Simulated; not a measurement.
Neutral titanium, configuration [Ar] 4s2 4d2 (not the ground configuration). Method: non-relativistic Kohn-Sham, PBE, spin-unpolarised, spherical densities, point nucleus; computed with a radial shooting solver on a logarithmic mesh with Libxc functionals.

Normalised radial functions P(r) = r R(r), r in bohr:

| r | 3s | 3p | 4d |
|---|---|---|---|
| 0.00406 | 0.0835 | 0.0019 | 0.0000 |
| 0.005415 | 0.1081 | 0.0034 | 0.0000 |
| 0.00728 | 0.1392 | 0.0060 | 0.0000 |
| 0.009709 | 0.1756 | 0.0103 | 0.0000 |
| 0.01295 | 0.2170 | 0.0177 | 0.0000 |
| 0.01727 | 0.2609 | 0.0301 | 0.0001 |
| 0.02304 | 0.3014 | 0.0502 | 0.0002 |
| 0.03073 | 0.3284 | 0.0822 | 0.0004 |
| 0.04098 | 0.3263 | 0.1309 | 0.0009 |
| 0.05466 | 0.2753 | 0.2010 | 0.0020 |
| 0.07348 | 0.1515 | 0.2968 | 0.0042 |
| 0.09801 | -0.0451 | 0.4056 | 0.0086 |
| 0.1307 | -0.2919 | 0.5058 | 0.0166 |
| 0.1744 | -0.5147 | 0.5513 | 0.0307 |
| 0.2325 | -0.5937 | 0.4785 | 0.0532 |
| 0.3102 | -0.4118 | 0.2338 | 0.0851 |
| 0.4137 | 0.0503 | -0.1769 | 0.1238 |
| 0.5517 | 0.6362 | -0.6476 | 0.1604 |
| 0.7418 | 1.0662 | -0.9985 | 0.1792 |
| 0.9894 | 1.0845 | -1.0402 | 0.1572 |
| 1.32 | 0.7574 | -0.7897 | 0.0815 |
| 1.76 | 0.3608 | -0.4332 | -0.0442 |
| 2.347 | 0.1117 | -0.1652 | -0.1991 |
| 3.131 | 0.0204 | -0.0405 | -0.3413 |
| 4.176 | 0.0019 | -0.0055 | -0.4185 |
| 5.57 | 0.0001 | -0.0004 | -0.4110 |
| 7.488 | 0.0000 | 0.0000 | -0.3211 |
| 9.987 | 0.0000 | 0.0000 | -0.1899 |
| 13.32 | 0.0000 | 0.0000 | -0.0820 |
| 17.77 | 0.0000 | 0.0000 | -0.0235 |

3s: eigenvalue -80.441 eV, 2 radial nodes at r = 0.0925, 0.403 bohr, <r> = 0.988 bohr, 90 % of the charge inside 1.47 bohr. 3p: eigenvalue -56.860 eV, 1 radial node at r = 0.369 bohr, <r> = 1.04 bohr, 90 % of the charge inside 1.59 bohr. 4d: eigenvalue -1.164 eV, 1 radial node at r = 1.61 bohr, <r> = 5.95 bohr, 90 % of the charge inside 9.31 bohr.

Time and hardware: the calculation behind this took 0.07 s on one thread of Arm Neoverse V2. The host was shared with other jobs, which can slow a run.
